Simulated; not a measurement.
Spin states of SnF4, started from a rough parent molecule geometry. Each multiplicity (1, 3) was relaxed separately from this start (or a copy with other small noise):

```xyz
5

F     -0.9695    -1.4787    -0.7267
Sn     0.0347     0.0081    -0.0177
F     -1.1490     1.5621     0.0150
F      0.5389    -0.4212     1.7870
F      1.5449     0.3298    -1.0577
```

Charge 0. Energies are electronic, without zero-point terms. Runs at multiplicity 5 are not shown (unconverged, doubtful or too high), so this orders the listed states alone. The multiplicity alone is fixed; the spatial state is the one that the search reached.

Problem. Give the order of the spin states from PBE/def2-TZVP with def2 ECPs (unrestricted).

Solution. Singlet < triplet. The singlet lies lowest; the triplet follows 85.9 kcal/mol above it.

| state | ΔE (kcal/mol) | <S²> | point group | bonding | Hessian |
|---|---|---|---|---|---|
| singlet | 0.0 | 0.00 | Td | same bonds, tetrahedral | minimum |
| triplet | 85.9 | 2.00 | C1 | same four Sn–F bonds, largest angles 130° and 111°; F1 and F4 close up (56° at Sn) into a short F···F contact | very flat minimum (lowest mode 18 cm⁻¹; its symmetry is not resolved) |

- singlet: distances Sn2–F1 1.906 Å, Sn2–F3 1.906 Å, Sn2–F4 1.906 Å, Sn2–F5 1.906 Å; angles at Sn2 109, 109, 109, 109, 109, 110°.
- triplet: distances Sn2–F1 2.190 Å, Sn2–F3 1.943 Å, Sn2–F4 2.097 Å, Sn2–F5 1.955 Å; angles at Sn2 56, 92, 96, 110, 111, 130°.

Spin–orbit coupling is left out, which matters for heavy atoms.
